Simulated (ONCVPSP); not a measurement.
**Before and after: ONCV potential for Pa (Z = 91)**

```json
{
 "Element": "protactinium",
 "Generator": "ONCVPSP 4.0.1",
 "Type": "optimised norm-conserving Vanderbilt (ONCV)",
 "Functional": "PBE",
 "Relativity": "scalar-relativistic",
 "Frozen core": "[Rn]",
 "Valence charge": "5",
 "Reference configuration": "5f2 6d1 7s1 7p1",
 "Partial waves": "7s: rc 3.50 bohr, ncon 4, nbas 7, qcut 1.5 1/bohr, 2 projectors, debl 1.8 Ha; 7p: rc 4.00 bohr, ncon 4, nbas 8, qcut 2.2 1/bohr, 2 projectors, debl 1.1 Ha; 6d: rc 3.45 bohr, ncon 4, nbas 9, qcut 4.3 1/bohr, 1 projector; 5f: rc 1.60 bohr, ncon 3, nbas 8, qcut 10.6 1/bohr, 2 projectors, debl 3.3 Ha",
 "Local potential": "polynomial inside 1.55 bohr (lpopt 5, dvloc0 1 Ha)",
 "Core correction": "none"
}
```

Change: p: nproj 1.

Cutoffs: the cutoffs (Ha) at which the residual kinetic energy of the hardest occupied pseudo-wave falls to 1 and 0.1 mHa per electron; they do not see the model core or the augmentation charge, which bear on the density cutoff. Errors are all-electron minus pseudo energies relative to the spin-unpolarised reference configuration.

Problem. Predict the effect on cutoff, ghosts and configuration errors.

Solution. The potential gets neither clearly harder nor softer (41 Ha and 46 Ha → 41 Ha and 46 Ha); both files keep a bound ghost (p, s); the lowest positive-energy flag moves from p at 38.1 eV to p at 6.3 eV; the number of tests with a reliable result goes from 4 to 1; the range in which the p phases agree narrows (upper end 1.2 → 0.1).

| quantity | base | changed |
| --- | --- | --- |
| cutoff, loose | 41 Ha | 41 Ha |
| cutoff, tight | 46 Ha | 46 Ha |
| bound ghosts | s, p | s, p |
| GHOST(+) flags under 300 eV | p at 38.1 eV, s at 39.7 eV | p at 6.3 eV, s at 39.7 eV |
| tests with a reliable result | 4 of 4 | 1 of 4 |
| error for 5f2 6d1 7s2 7p0, meV [ΔE -3.09 eV] | +7.2 | +7.2 |
| s: phases at 3.56 bohr within 0.05 rad from the reference energy up to (Ha; the scan ends near 5) | n/a | n/a |
| p: phases at 4.06 bohr within 0.05 rad from the reference energy up to (Ha; the scan ends near 5) | 1.2 | 0.1 |
| d: phases at 3.50 bohr within 0.05 rad from the reference energy up to (Ha; the scan ends near 5) | 0.5 | 0.5 |
| f: phases at 1.63 bohr within 0.05 rad from the reference energy up to (Ha; the scan ends near 5) | to the end of the scan | to the end of the scan |

 A true bound ghost makes a file unfit for plane-wave use even where its test errors are small: the radial tests pick states by their node count and pass the ghost by.

Time and hardware: of two timed runs behind this, the shorter took 7.5 s of wall time and the longer 9.3 s, on one thread (processor not recorded).
